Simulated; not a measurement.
Series Co(CO)4X: PBE-D4/def2-SVP single points on relaxed structures, gas phase. Binding counts from free atoms in the multiplicity of their measured ground term, without zero-point energy. Singlets are spin-restricted. Names give formal oxidation states. The structures are stationary points that may keep the symmetry of their start. Remarks come from the PBE and PBE0 runs and from stability tests at other levels; not every state was tested.

| species | atoms | state | geometry | HOMO (eV) | LUMO (eV) | gap (eV) | binding per atom (eV) | lowest of the spins relaxed | point group (within 0.1 Å) | remarks |
| --- | --- | --- | --- | --- | --- | --- | --- | --- | --- | --- |
| CoF(CO)4 (CoC4O4F) | 10 | singlet | r2SCAN-D4/def2-SVP | -6.11 | -3.67 | 2.44 | 5.94 | – | C3v | – |
| CoH(CO)4 (C4HCoO4) | 10 | singlet | r2SCAN-D4/def2-SVP | -6.32 | -2.23 | 4.09 | 5.89 | – | C3v | – |
| CoBr(CO)4 (CoC4BrO4) | 10 | singlet | PBE0-D4/def2-SVP | -5.96 | -3.78 | 2.18 | 5.84 | – | C3v | – |
| CoCl(CO)4 (CoC4ClO4) | 10 | singlet | r2SCAN-D4/def2-SVP | -6.12 | -3.82 | 2.30 | 5.88 | – | C3v | – |
| Co(CCH)(CO)4 (C6HCoO4) | 12 | singlet | PBE-D4/def2-SVP | -5.98 | -2.71 | 3.27 | 6.00 | – | C3v | – |
| Co(PH2)(CO)4 (C4H2CoO4P) | 12 | singlet | r2SCAN-D4/def2-SVP | -5.99 | -2.75 | 3.24 | 5.40 | – | – | – |
| Co(GeH3)(CO)4 (C4H3CoGeO4) | 13 | singlet | r2SCAN-D4/def2-SVP | -6.34 | -2.38 | 3.96 | 5.18 | singlet, of singlet/triplet | C3v | – |
| Co(GeMe3)(CO)4 (C7H9CoGeO4) | 22 | singlet | r2SCAN-D4/def2-SVP | -6.05 | -1.94 | 4.11 | 4.90 | – | C3v | restricted SCF unstable in HF |

The gap (eV) runs from 2.18 (CoBr(CO)4) to 4.11 (Co(GeMe3)(CO)4).

Run times: 28 of the runs behind this (inputs of 10 to 22 atoms) needed 1.6 to 29 s of wall time each (median 7.5 s), on 2 to 4 threads of various AMD EPYC and Arm Neoverse processors, plus one NVIDIA H100 GPU for 7 of the runs. The hosts and some GPUs were shared with other jobs. The program was a development build.
